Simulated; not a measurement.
Results of a calculation; reference values are marked as such.
Species: neutral fermium. Configuration: [Rn] 5f12 7s2.

Level of theory: Dirac Kohn-Sham, LDA (Slater exchange, Perdew-Wang correlation), spin-unpolarised, spherical densities, point nucleus; open shells fill j = l - 1/2 first (a radial shooting solver on a logarithmic mesh with Libxc functionals).

Energy parts (eV):
| part | energy |
|---|---|
| total | -949846.09 |
| kinetic | 1231504.29 |
| electron-nucleus | -2516559.11 |
| Hartree | 350023.69 |
| exchange-correlation | -14814.96 |

Orbitals (lengths in bohr, moments of r in powers of bohr; r(90%) holds 90 % of the orbital's charge):
| orbital | occ. | eigenvalue (eV) | r(90%) | <r> |
|---|---|---|---|---|
| 1s1/2 | 2 | -142463.9 | 0.0224 | 0.01197 |
| 2s1/2 | 2 | -27487.06 | 0.0788 | 0.04939 |
| 2p1/2 | 2 | -26563.72 | 0.0677 | 0.03950 |
| 2p3/2 | 4 | -20713.46 | 0.0828 | 0.05090 |
| 3s1/2 | 2 | -7114.735 | 0.191 | 0.1293 |
| 3p1/2 | 2 | -6697.251 | 0.184 | 0.1208 |
| 3p3/2 | 4 | -5319.830 | 0.212 | 0.1412 |
| 3d3/2 | 4 | -4685.203 | 0.188 | 0.1211 |
| 3d5/2 | 6 | -4420.901 | 0.196 | 0.1270 |
| 4s1/2 | 2 | -1894.864 | 0.400 | 0.2789 |
| 4p1/2 | 2 | -1702.871 | 0.400 | 0.2760 |
| 4p3/2 | 4 | -1328.680 | 0.454 | 0.3150 |
| 4d3/2 | 4 | -1031.728 | 0.456 | 0.3086 |
| 4d5/2 | 6 | -965.4314 | 0.472 | 0.3197 |
| 4f5/2 | 6 | -573.6976 | 0.464 | 0.3023 |
| 4f7/2 | 8 | -555.2798 | 0.472 | 0.3076 |
| 5s1/2 | 2 | -434.8761 | 0.799 | 0.5664 |
| 5p1/2 | 2 | -355.8109 | 0.830 | 0.5836 |
| 5p3/2 | 4 | -258.2934 | 0.947 | 0.6659 |
| 5d3/2 | 4 | -144.2875 | 1.06 | 0.7280 |
| 5d5/2 | 6 | -129.9167 | 1.10 | 0.7563 |
| 5f5/2 | 6 | -5.9980 | 1.79 | 1.106 |
| 5f7/2 | 6 | -4.0433 | 1.90 | 1.159 |
| 6s1/2 | 2 | -59.9229 | 1.79 | 1.254 |
| 6p1/2 | 2 | -36.5879 | 2.03 | 1.402 |
| 6p3/2 | 4 | -21.8944 | 2.49 | 1.700 |
| 6d3/2 | 0 | -0.9579 | 6.24 | 3.653 |
| 6d5/2 | 0 | -0.5587 | 7.29 | 4.231 |
| 7s1/2 | 2 | -4.2713 | 5.65 | 3.797 |
| 7p1/2 | 0 | -1.3946 | 8.02 | 5.261 |
| 7p3/2 | 0 | -0.7546 | 9.92 | 6.512 |

The highest occupied level is 5f7/2 at -4.043 eV. The density falls to 0.001 e/bohr^3 at r = 4.99 bohr. For comparison, the ionisation energy in NIST's Atomic Spectra Database is 6.5 eV (semi-empirical). In exact Kohn-Sham theory the highest level is minus the ionisation energy, but local and semilocal functionals leave it too shallow, through self-interaction and a potential that decays too fast; potentials with the right tail come closer. Summed over all electrons, <r^2> = 87.07 bohr^2, which gives a Langevin (diamagnetic) susceptibility term of -69 x 10^-6 cm^3/mol.

Beside tabulated values, note that spin-unpolarised runs miss the spin-polarisation part of the exchange energy of open shells.

Time and hardware: the run behind this took 0.25 s (wall time) on one thread (processor not recorded).
